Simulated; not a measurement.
Results of a calculation; reference values are marked as such.
Cu2+, 27 electrons, occupied as [Ar] 3d9.

Code: a radial shooting solver on a logarithmic mesh with Libxc functionals. Model: Dirac Kohn-Sham, PBE, spin-unpolarised, spherical densities, finite nucleus; open shells fill j = l - 1/2 first; Fermi nuclear charge, rms radius 3.8823 fm.

Energy parts (hartree):
part                       energy
total                 -1653.81530
kinetic                1682.53049
electron-nucleus      -3961.62417
Hartree                 692.20624
exchange-correlation    -66.92786

Orbitals (lengths in bohr, moments of r in powers of bohr; r(max) is where P^2 peaks):
orbital  occ.  eigenvalue (hartree)  <1/r>      <r>   r(max)
1s1/2       2             -326.1301  29.16  0.05213  0.03411
2s1/2       2             -39.97589  6.359   0.2350   0.1967
2p1/2       2             -35.13506  6.313   0.2041   0.1563
2p3/2       4             -34.38190  6.173   0.2075   0.1591
3s1/2       2              -5.15359  2.007   0.7099   0.6132
3p1/2       2              -3.65043  1.875   0.7380   0.6137
3p3/2       4              -3.55482  1.841   0.7484   0.6217
3d3/2       4              -1.09495  1.464   0.9188   0.5956
3d5/2       5              -1.08393  1.454   0.9250   0.5985

The highest occupied level is 3d5/2 at -29.495 eV. The electron density at the nucleus is 2.219e+04 e/bohr^3. For comparison, the ionisation energy in NIST's Atomic Spectra Database is 36.84 eV (measured). In exact Kohn-Sham theory the highest level is minus the ionisation energy, but local and semilocal functionals leave it too shallow, through self-interaction and a potential that decays too fast; potentials with the right tail come closer. The density falls to 0.001 e/bohr^3 at r = 2.93 bohr.

Beside tabulated values, note that spin-unpolarised runs miss the spin-polarisation part of the exchange energy of open shells.

Time and hardware: the run behind this took 0.11 s of wall time on one thread (processor not recorded).
